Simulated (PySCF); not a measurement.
Species: C4H8FNO.
SMILES with atom numbers: `[CH3:1][CH2:2][C@@H:3]([F:4])[C:5]([NH2:6])=[O:7]` (hydrogens: H8, H9, H10 on C1; H11, H12 on C2; H13 on C3; H14, H15 on N6)

Geometry (PBE0-D3(BJ)/def2-SVP, Å), atoms numbered from 1 in this order:
```
atom  x, y, z in Å
C1    -2.259   -0.091    0.012
C2    -0.858   -0.246    0.576
C3     0.215   -0.266   -0.490
F4     0.209    0.929   -1.197
C5     1.592   -0.522    0.115
N6     2.505    0.440   -0.134
O7     1.797   -1.525    0.766
H8    -3.010   -0.092    0.815
H9    -2.505   -0.913   -0.678
H10   -2.357    0.853   -0.543
H11   -0.751   -1.182    1.145
H12   -0.626    0.574    1.276
H13    0.024   -1.078   -1.214
H14    2.259    1.246   -0.690
H15    3.439    0.333    0.237
```

Computed, not measured: core-valence-separated Tamm–Dancoff BHandHLYP/aug-pcX-1 (pcseg-1 on H) in PySCF, non-relativistic, gas phase, PBE0-D3(BJ)/def2-SVP geometry. No empirical shift is added; at this level the pattern usually sits a few eV under experiment.

The lowest roots of each edge with f over 0.003 (five at most, numbered afresh; weaker and dark ones are left out), with transition dipoles (au) in the frame of the coordinates:

| root | edge | E (eV) | μx | μy | μz |
| --- | --- | --- | --- | --- | --- |
| 1 | C | 284.88 | 0.0305 | -0.0531 | -0.0923 |
| 2 | C | 285.42 | -0.0341 | -0.0040 | -0.0073 |
| 3 | C | 285.97 | -0.0098 | -0.0119 | -0.0455 |
| 4 | C | 286.07 | 0.0100 | -0.0371 | -0.0529 |
| 5 | C | 286.32 | -0.0171 | -0.0469 | 0.0332 |
| 6 | N | 399.97 | -0.0136 | 0.0250 | 0.0418 |
| 7 | N | 400.36 | -0.0274 | -0.0167 | 0.0026 |
| 8 | N | 401.33 | -0.0399 | 0.0300 | -0.0321 |
| 9 | N | 402.42 | -0.0051 | 0.0170 | 0.0182 |
| 10 | N | 402.78 | -0.0155 | -0.0139 | 0.0093 |
| 11 | O | 529.67 | -0.0155 | 0.0272 | 0.0469 |
| 12 | O | 533.65 | -0.0132 | -0.0091 | -0.0042 |

Q: What are the oscillator strengths?

A: f = (2/3) ΔE |μ|², with ΔE in hartree (27.2114 eV):

```csv
root,ΔE (Eh),|μ|² (au),f,core hole on
1,10.4690,0.012269,0.086,C5
2,10.4891,0.001232,0.009,C1
3,10.5092,0.002308,0.016,C2
4,10.5128,0.004275,0.030,C1
5,10.5222,0.003594,0.025,C1
6,14.6985,0.002557,0.025,N6
7,14.7128,0.001036,0.010,N6
8,14.7485,0.003522,0.035,N6
9,14.7888,0.000646,0.006,N6
10,14.8019,0.000520,0.005,N6
11,19.4652,0.003180,0.041,O7
12,19.6113,0.000275,0.004,O7
```

Q: Molecules are fixed in this frame and the field points along (1, 0, −1)/√2. What effective strengths 3 f cos²θ do the roots have (θ between field and μ)?

A: root 1 (C5): 0.158, root 2 (C1): 0.008, root 3 (C2): 0.013, root 4 (C1): 0.042, root 5 (C1): 0.027, root 6 (N6): 0.045, root 7 (N6): 0.013, root 8 (N6): 0.001, root 9 (N6): 0.008, root 10 (N6): 0.009, root 11 (O7): 0.076, root 12 (O7): 0.002. Root 1 is the strongest. Averaged over all orientations cos²θ is 1/3, which gives f back.

One conformer stands for the species.

Timing: the PySCF run behind this (15 atoms in its input) took 81 s on one thread (processor not recorded).
